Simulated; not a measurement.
Values are calculated unless marked as measured or tabulated.
U+, configuration [Rn] 5f3 7s2. Code: a radial shooting solver on a logarithmic mesh with Libxc functionals. Model: scalar-relativistic Kohn-Sham, PBEsol, spin-polarised, spherical densities, finite nucleus; open shells are filled with parallel spins first (spin-orbit coupling, left out, can overturn this in heavy ions); Fermi nuclear charge, rms radius 5.8571 fm.

Normalised radial functions P(r) = r R(r), r in bohr:

r,6p up,5f up,5f down
0.003125,0.0131,0.0000,0.0000
0.004269,0.0211,0.0000,0.0000
0.00588,0.0340,0.0000,0.0000
0.008032,0.0527,0.0001,0.0001
0.01106,0.0796,0.0002,0.0002
0.01523,0.1134,0.0005,0.0005
0.02081,0.1466,0.0015,0.0015
0.02866,0.1642,0.0045,0.0045
0.03915,0.1389,0.0124,0.0123
0.05392,0.0435,0.0323,0.0320
0.07425,-0.1092,0.0766,0.0757
0.1014,-0.2212,0.1574,0.1556
0.1397,-0.1514,0.2802,0.2771
0.1908,0.1161,0.3982,0.3937
0.2628,0.3177,0.4164,0.4115
0.3619,0.1054,0.2229,0.2197
0.4945,-0.3441,-0.1672,-0.1665
0.6809,-0.4250,-0.6082,-0.6019
0.9303,0.1062,-0.8592,-0.8475
1.281,0.7357,-0.8410,-0.8295
1.75,0.8686,-0.6377,-0.6366
2.41,0.5574,-0.3812,-0.3927
3.319,0.2106,-0.1813,-0.1982
4.535,0.0464,-0.0676,-0.0809
6.245,0.0046,-0.0164,-0.0223
8.531,0.0002,-0.0024,-0.0039
11.75,0.0000,-0.0002,-0.0003

6p up: eigenvalue -31.160 eV, 4 radial nodes at r = 0.0595, 0.169, 0.390, 0.887 bohr, <r> = 1.80 bohr, 90 % of the charge inside 2.59 bohr. 5f up: eigenvalue -11.385 eV, 1 radial node at r = 0.438 bohr, <r> = 1.44 bohr, 90 % of the charge inside 2.34 bohr. 5f down (empty): eigenvalue -9.802 eV, 1 radial node at r = 0.438 bohr, <r> = 1.48 bohr, 90 % of the charge inside 2.43 bohr.

Timing: the calculation behind this needed 0.37 s of wall time on one thread (processor not recorded).
